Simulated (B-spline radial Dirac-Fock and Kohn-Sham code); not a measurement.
# Lr⁸⁰⁺: eigenvalues, ΔSCF and the reference

System: lawrencium as Lr⁸⁰⁺, configuration [Ar] 3d5.

The density-functional columns are spherical, spin-unpolarised Dirac-Kohn-Sham results without Breit or QED terms: −ε is minus the orbital energy of the initial state and ΔSCF the difference of two total energies. The reference in the last column comes from Dirac-Fock energy differences between relaxed states, corrected for Breit and QED terms. All numbers are from a B-spline atomic structure program, in eV; a selection of levels is shown. For the 1s level of heavy atoms much of the gap between ΔSCF and the reference is the Breit and QED part, -1102.8 eV here; for other levels the error of the functional can be larger.

| level | LDA −ε | LDA ΔSCF | Dirac-Fock |
| --- | --- | --- | --- |
| K (1s) | 159913.4 | 160915.2 | 159794.3 |
| L1 (2s) | 36512.1 | 36752.2 | 36723.5 |
| L2 (2p1/2) | 35678.6 | 35984.1 | 35789.3 |
| L3 (2p3/2) | 28786.5 | 29017.1 | 28969.4 |
| M1 (3s) | 13811.3 | 13908.9 | 13933.0 |
| M2 (3p1/2) | 13461.3 | 13566.7 | 13536.9 |
| M3 (3p3/2) | 11675.2 | 11765.5 | 11764.5 |
| M4,5 (3d) | 10974.8 | 11078.3 | 11066.1 |

Values without a named source are computed, but for edge energies of neutral atoms, which are taken from tables.
